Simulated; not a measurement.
Input (CCSD(T)/6-31G):

Input:
```yaml
crystal:
  periodic: [false, false, false]
  atoms:
    - {symbol: C, position_ang: [-1.61429631, 0.30412570, 0.15463305]}
    - {symbol: C, position_ang: [-1.16421329, -1.16265318, -0.09996783]}
    - {symbol: C, position_ang: [0.29663427, -1.03780474, -0.54010033]}
    - {symbol: C, position_ang: [0.87681145, 0.15073751, 0.30677434]}
    - {symbol: C, position_ang: [-0.31497829, 1.13629857, 0.24457832]}
    - {symbol: N, position_ang: [2.07817478, 0.76600988, -0.09409455]}
    - {symbol: H, position_ang: [-2.21678224, 0.37360848, 1.06577629]}
    - {symbol: H, position_ang: [-2.25279657, 0.65406115, -0.66334159]}
    - {symbol: H, position_ang: [-1.22286531, -1.73307000, 0.83274957]}
    - {symbol: H, position_ang: [-1.80938082, -1.67425392, -0.82250733]}
    - {symbol: H, position_ang: [0.37589067, -0.74372296, -1.59360722]}
    - {symbol: H, position_ang: [0.87485077, -1.95731910, -0.40217996]}
    - {symbol: H, position_ang: [0.85842053, -0.26855353, 1.36305298]}
    - {symbol: H, position_ang: [-0.30659479, 1.82263169, 1.09432250]}
    - {symbol: H, position_ang: [-0.16018083, 1.73388779, -0.65961325]}
    - {symbol: H, position_ang: [2.83246836, 0.08643802, 0.04850438]}
basis:
  gaussian:
    orbitals: 6-31G
total_charge: -1
magnetization: {spin_polarized: false}
correlation: {method: ccsd_t, electrons: outside_noble_gas}
```

Output:

```
Functional definition: HF
integrals: 0.08 GiB planned
1087 factors; integrals over basis functions are off by at most 1.9e-4 eV
0.34 GiB of device memory are held for the factors and their scratch space
mean field: 0.30 GiB planned
mean field evaluation 1: about -6782.6749 eV, gradient 3.7e1 eV
mean field evaluation 2: about -6782.6711 eV, gradient 3.7e1 eV
mean field evaluation 4: about -6786.3668 eV, gradient 4.0e0 eV
mean field evaluation 8: about -6786.4159 eV, gradient 1.8e-4 eV
mean field evaluation 16: about -6786.4217 eV, gradient 2.0e-1 eV
mean field -6786.41585228 eV, -249.3961825734 hartree, gradient 1.2e-6 eV, S^2 0.000000; 0 other end points of the search recorded, 0 dependent functions left out
6 core orbitals not correlated
reference -6786.41585228 eV, -249.3961825734 hartree; 18, 18 occupied and 50, 50 virtual orbitals, 1087 factors
second order -15.49916540 eV of doubles, -0.00000000 eV of singles
coupled cluster: 0.67 GiB planned
cycle   1  -16.44151801 eV  change   -9.4e-1 eV  update   9.8e-2
cycle   2  -16.97525015 eV  change   -5.3e-1 eV  update   3.2e-2
cycle   3  -17.11121961 eV  change   -1.4e-1 eV  update   1.6e-2
cycle   4  -17.11914200 eV  change   -7.9e-3 eV  update   4.7e-3
cycle   5  -17.11924746 eV  change   -1.1e-4 eV  update   2.5e-3
cycle   6  -17.11899404 eV  change    2.5e-4 eV  update   1.2e-3
cycle   7  -17.11834310 eV  change    6.5e-4 eV  update   5.4e-4
cycle   8  -17.11814236 eV  change    2.0e-4 eV  update   2.3e-4
cycle   9  -17.11821825 eV  change   -7.6e-5 eV  update   8.6e-5
cycle  10  -17.11822439 eV  change   -6.1e-6 eV  update   3.7e-5
perturbative correction -0.46707015 eV, -0.0171645114 hartree
Total energy: -6804.00114682 eV, -250.0424302279 hartree
```

It need not be the lowest isomer of its formula. Whether it binds its extra electron was not tested at this geometry.
